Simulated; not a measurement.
Rn, 86 electrons, occupied as [Rn]. Calculated with a radial shooting solver on a logarithmic mesh with Libxc functionals: scalar-relativistic Kohn-Sham, exchange-only LDA, spin-polarised, spherical densities, finite nucleus; Fermi nuclear charge, rms radius 5.6915 fm.

Local quantities along the radius. ELF = 1/(1 + alpha^2) is the electron localisation function; alpha = (tau - tau_W)/tau_unif compares the Pauli kinetic energy density with that of the uniform gas (summed over spins); s = |grad rho|/(2 (3 pi^2)^(1/3) rho^(4/3)) is the reduced gradient; -r V(r) is the screened charge that the Kohn-Sham potential of spin up presents (atomic units); r v_xc is r times the local exchange-correlation potential of spin up (hartree bohr). tau is taken from the large components.

r (bohr)     ELF    alpha       s  -r V(r)    r v_xc
0.0005825  1.000  0.01918   1.235    85.67  -0.06825
0.0008216  1.000  0.02071   1.017    85.53  -0.09036
0.00115    0.999  0.02312  0.8598    85.33   -0.1182
0.001622   0.999  0.02710  0.7465    85.06   -0.1542
0.002288   0.999  0.03380  0.6730    84.66   -0.1989
0.003201   0.998  0.04540  0.6341    84.12   -0.2512
0.004516   0.995  0.06838  0.6254    83.37   -0.3120
0.00637    0.986   0.1185  0.6475    82.34   -0.3761
0.008985   0.944   0.2432  0.6963    80.95   -0.4359
0.01257    0.759   0.5642  0.7374    79.17   -0.4829
0.01774    0.408    1.205  0.6462    76.77   -0.5263
0.02502    0.373    1.298  0.3716    73.69   -0.6047
0.03501    0.644   0.7431  0.2863    69.88   -0.7341
0.04938    0.729   0.6095  0.4063    65.07   -0.8517
0.06965    0.439    1.131  0.4581    59.27   -0.8999
0.09747    0.434    1.143  0.2228    52.68    -1.006
0.1375     0.709   0.6403  0.3156    45.13    -1.175
0.1939     0.398    1.231  0.4666    37.09    -1.158
0.2736     0.486    1.029  0.1533    28.88    -1.274
0.3828     0.709   0.6409  0.3664    21.32    -1.419
0.54       0.357    1.341  0.5523    14.96    -1.240
0.7617     0.557   0.8917  0.3485    9.978    -1.212
1.066      0.588   0.8376  0.5842    6.272    -1.157
1.503      0.358    1.340  0.6460    3.652   -0.9880
2.121      0.654   0.7268  0.6518    2.012   -0.9159
2.968      0.712   0.6356   1.085    1.085   -0.7779
4.186      0.385    1.264   2.226   0.5782   -0.5312
5.905      0.046    4.565   5.885   0.2784   -0.2751
8.329      0.001    34.53   22.17  0.09919  -0.09911

On this mesh the ELF has minima near r = 0.021, 0.082, 0.23, 0.64, 1.5 bohr, which separate the shells, and maxima near 0.042 (0.73), 0.14 (0.71), 0.38 (0.71), 0.90 (0.66), 2.5 (0.74).

The run behind this took 0.39 s of wall time on one thread of Arm Neoverse N1. The host was shared, so the time is rough.
